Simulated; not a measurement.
A nudged elastic band was laid between two geometries of Cl3HSi + H (6 atoms, charge 0, multiplicity 2).

Level of theory: UKS PBE0-D4/def2-SVP.

```yaml
movable_images: 7
climbing_image: yes
spring: 5.0 eV/Å²
optimiser: quadratic models (default)
start_path: through a guess of the saddle point
force_threshold: 0.05 eV/Å
iteration_limit: 60
end_points: relaxed
```

First end point:

```xyz
6
Properties=species:S:1:pos:R:3
H -0.797 -0.272 0.322
Si 0.377 0.400 -0.268
Cl 1.139 -0.746 -1.781
Cl 1.809 0.669 1.165
Cl -0.174 2.220 -1.017
H -2.354 -2.271 1.580
```

Last end point:

```xyz
6
Properties=species:S:1:pos:R:3
H -1.809 -1.227 1.015
Si 0.351 0.701 -0.405
Cl 0.925 -0.763 -1.736
Cl 1.616 0.664 1.220
Cl 0.481 2.540 -1.323
H -1.563 -1.915 1.230
```

(1) What changes between the two ends?

(2) Give the energies along the band, and the barrier.

(3) What is the geometry of the highest image?

(4) What are the harmonic wavenumbers there?

The band took 11 iterations and of the order of 6 core-minutes.

## Answers

(1) Bonds broken: H1–Si2. Bonds formed: H1–H6. Cl3HSi + H becomes Cl3Si + H2.

(2) It converged. The highest image is number 3 of 0 to 8, 0.081 eV above the first end and 0.591 eV above the last; the last end lies 0.509 eV below the first. A vibrational analysis at the climbing image gives one clearly imaginary mode, 677i cm⁻¹: a first-order saddle point.

| image | path coordinate (Å) | energy (eV) | H1–Si2 (Å) | H1–H6 (Å) |
| --- | --- | --- | --- | --- |
| 0 | 0.00 | 0.000 | 1.48 | 2.83 |
| 1 | 0.48 | 0.004 | 1.47 | 2.41 |
| 2 | 0.96 | 0.029 | 1.48 | 1.91 |
| 3 | 1.44 | 0.081 | 1.54 | 1.35 |
| 4 | 2.10 | -0.409 | 2.28 | 0.78 |
| 5 | 2.76 | -0.498 | 2.85 | 0.76 |
| 6 | 3.42 | -0.505 | 3.38 | 0.76 |
| 7 | 4.08 | -0.506 | 3.18 | 0.76 |
| 8 | 4.75 | -0.509 | 3.22 | 0.76 |

(3) 
```xyz
6
Properties=species:S:1:pos:R:3:forces:R:3
H -0.845 -0.603 0.475 0.00 0.00 0.00
Si 0.292 0.208 -0.164 0.00 0.00 0.00
Cl 1.089 -0.845 -1.727 0.00 0.00 0.00
Cl 1.748 0.562 1.229 0.00 0.00 0.00
Cl -0.441 1.991 -0.849 0.00 0.00 0.00
H -1.842 -1.313 1.035 0.00 0.00 0.00
```

(4) 677i, 141, 141, 172, 172, 241, 486, 614, 614, 880, 880, 1560 cm⁻¹.

The run took 3.2 min on 2 threads of Arm Neoverse V2 (shared host), peak memory 0.25 GiB.
